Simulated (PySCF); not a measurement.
Structure elucidation problem

Molecular formula: C8H16. Simulated spectra:

$^{1}$H NMR (600 MHz, computed): δ 1.78 (m, 2H), 1.63 (m, 2H), 1.27 (m, 2H), 0.97 (d, 6H), 0.93 (m, 2H), 0.74 (m, 2H).

$^{13}$C{$^{1}$H} NMR (computed): δ 42.9 (CH), 39.7 (CH2), 31.2 (CH2), 22.8 (CH3).

How the numbers were obtained: NMR shieldings at PBE0/pcSseg-1/GIAO, GFN2-xTB structure, in PySCF (one averaged value for each set of equivalent atoms, in vacuum, one conformer, no relativistic terms).

Scale: $^{1}$H (σref 31.72), $^{13}$C (σref 186.93) against TMS (reference shieldings calculated alike).

**Question.** Choose the structure that fits.
A. C[C@@H]1CCC[C@H](C)C1
B. CCC1CCCCC1
C. C[C@@H]1CCCC[C@H]1C
D. C[C@@H]1CCC[C@@H](C)C1
E. C=C(C)C(C)(C)CC

**Answer.** C. 

1. The formula gives 1 degree of unsaturation (1 ring in the answer).
2. 4 carbon signals for 8 carbons: some carbons are equivalent by symmetry or fast rotation.
3. Carbon types of the structure: 2 × CH, 4 × CH2, 2 × CH3, which accounts for all hydrogens.
4. δC 42.9: sp3 CH in a ring; a saturated carbon with 3 carbon neighbours and no heteroatom attached.
5. δC 39.7, 31.2: sp3 CH2 in a ring; a saturated carbon with 2 carbon neighbours and no heteroatom attached.
6. δC 22.8: methyl carbon; saturated and bonded to C and H only.
7. δH 1.78, 1.63, 1.27, 0.93: hydrogen on an sp3 CH2 in a ring; far from electronegative atoms and π systems.
8. δH 0.97: hydrogen on a methyl carbon; far from electronegative atoms and π systems.

The others: C=C(C)C(C)(C)CC would give 7 carbon signals, not 4; CCC1CCCCC1 would give 6 carbon signals, not 4; C[C@@H]1CCC[C@H](C)C1 would give 5 carbon signals, not 4; C[C@@H]1CCC[C@@H](C)C1 would give 5 carbon signals, not 4.

Shifts are as computed. Against solution values, carbons near 30 ppm lie about +3 ppm off and those near 130 ppm about +5 ppm. Of 1211 compounds with measured shifts, 218 miss one by over three times the rms of a fit or turn the order of signals round; such compounds aren't used in these exercises. Multiplicities follow the n + 1 count of equivalent neighbours, as no J values were calculated; m marks all less simple cases, F and P coupling included.

Run times: 5 timed runs behind this (PBE0/pcSseg-1 NMR shielding; inputs of 24 atoms) took 31 to 69 s of wall time each (median 40 s), on one thread (processor not recorded).
